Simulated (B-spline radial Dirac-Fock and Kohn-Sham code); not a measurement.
Subshell cross sections of Fm⁷⁺, photon energy 1000 eV

System: fermium as Fm⁷⁺, [Rn] 5f7.

Input file task.json (cfg lists n, l and occupation; rrms is the nuclear radius in fm):

```json
{"items": [{
  "Z": 100,
  "q": 7,
  "cfg": [[1, 0, 2], [2, 0, 2], [2, 1, 6], [3, 0, 2], [3, 1, 6], [3, 2, 10], [4, 0, 2], [4, 1, 6], [4, 2, 10], [4, 3, 14], [5, 0, 2], [5, 1, 6], [5, 2, 10], [5, 3, 7], [6, 0, 2], [6, 1, 6]],
  "A": 257,
  "rrms": 5.8852,
  "do": ["binding", "quiet", "photo"],
  "hv": [52.4, 60, 80, 300, 436.0, 800, 1000, 3130.0, 4280.0, 5390.0, 6000, 9251.7, 22000.0, 58200.0, 63100.0, 150000]
}]}
```

Command: `python xray_run.py task.json out`

These are calculated numbers from a radial B-spline solver; the model is a relativistic central-field model (Hartree-Slater potential of the initial state, Latter tail, multipole expansion of the photon field, Dirac-Fock thresholds). The asymmetry parameter β is from the dipole term alone. Kinetic energies are from the vacuum level. Open shells are spread statistically over j, without multiplet splitting.

The last column is dσ/dΩ = σ/(4π) · [1 − (β/2) P₂(cos θ)] at θ = 0° from the beam of unpolarised light.

```
subshell  electrons  binding (eV)  kinetic (eV)  σ (kb)     β  dσ/dΩ (kb/sr)
   4f5/2          6         716.0         284.0    1100  0.41           69.3
   4f7/2          8         698.1         301.9       ?     ?              ?
      5s          2         579.8         420.2    19.3  1.01          0.756
   5p1/2          2         495.3         504.7    13.2  0.33          0.877
   5p3/2          4         398.5         601.5    72.0  0.71           3.71
   5d3/2          4         271.4         728.6    71.4  0.44           4.43
   5d5/2          6         256.5         743.5     114  0.91           4.92
   5f5/2          3         117.6         882.4    61.0  0.86           2.77
   5f7/2          4         115.1         884.9    79.1  0.91           3.44
      6s          2         169.6         830.4    5.62  1.23          0.173
   6p1/2          2         138.6         861.4    3.66  0.73          0.184
   6p3/2          4         117.4         882.6    16.5  0.93          0.705
```

Question: What are σ and β for 4f7/2?

Answer: σ = 1440 kb, the largest of all subshells and 48 % of the total, and β = 0.45, which gives dσ/dΩ = 88.3 kb/sr.
